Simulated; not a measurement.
Start from `COC(F)C(F)F` and change one atom or group to get `FCC(F)F`.

PBE0-D4/def2-TZVP geometries, multiplicity 1. Each molecule was computed in one conformer, which needn't be the lowest.

```json
{"property": "HOMO–LUMO gap (B3LYP/def2-TZVPP) / eV", "`COC(F)C(F)F`": "9.50"}
{"property": "zero-point energy (PBE0-D4/def2-TZVP) / kJ/mol", "`COC(F)C(F)F`": "227.0"}
{"property": "HOMO–LUMO gap (PBE/def2-TZVPP) / eV", "`COC(F)C(F)F`": "7.55"}
{"property": "HOMO energy (B3LYP/def2-TZVPP) / eV", "`COC(F)C(F)F`": "-8.63"}
{"property": "HOMO energy (ωB97M-V/def2-TZVPP) / eV", "`COC(F)C(F)F`": "-11.29"}
{"property": "LUMO energy (ωB97M-V/def2-TZVPP) / eV", "`COC(F)C(F)F`": "2.74"}
```

Q: What does the change do to each property? (Best estimate.)

A: The calculation gave: 
```
                                      property  `FCC(F)F`  shift
         HOMO–LUMO gap (B3LYP/def2-TZVPP) / eV      10.55   1.05
zero-point energy (PBE0-D4/def2-TZVP) / kJ/mol      141.1  -85.9
           HOMO–LUMO gap (PBE/def2-TZVPP) / eV       8.18   0.63
           HOMO energy (B3LYP/def2-TZVPP) / eV      -9.53  -0.90
         HOMO energy (ωB97M-V/def2-TZVPP) / eV     -12.16  -0.87
         LUMO energy (ωB97M-V/def2-TZVPP) / eV       3.08   0.34
```

With PBE0 the HOMO falls by 0.87 eV and the LUMO rises by 0.14 eV, so the gap widens by about 1.01 eV. PBE moves the HOMO by -0.75 eV and ωB97M-V by -0.87 eV. The zero-point energy changes by -85.9 kJ/mol with -12 modes.

B3LYP here is the variant with VWN-RPA as its local correlation; programs differ in this.

Positive LUMOs are unbound, so they and the gaps depend on the basis.

Wall times of runs on species here (8 to 12 atoms): PBE0-D4/def2-TZVPP single point (2 runs), 1.6 to 2.2 s each; B97M-V/def2-TZVPP single point (2 runs), 4.4 to 6.5 s each; wB97M-V/def2-TZVPP single point (2 runs), 4.8 to 7.5 s each; PBE0-D4/def2-TZVP relaxation (2 runs), 11 to 22 s each; PBE0-D4/def2-TZVP vibrational analysis (2 runs), 59 s to 2.2 min each. They ran on 2 to 8 threads of Arm Neoverse V2 (where recorded). Some hosts were shared, so the times are rough. The program was a development build.
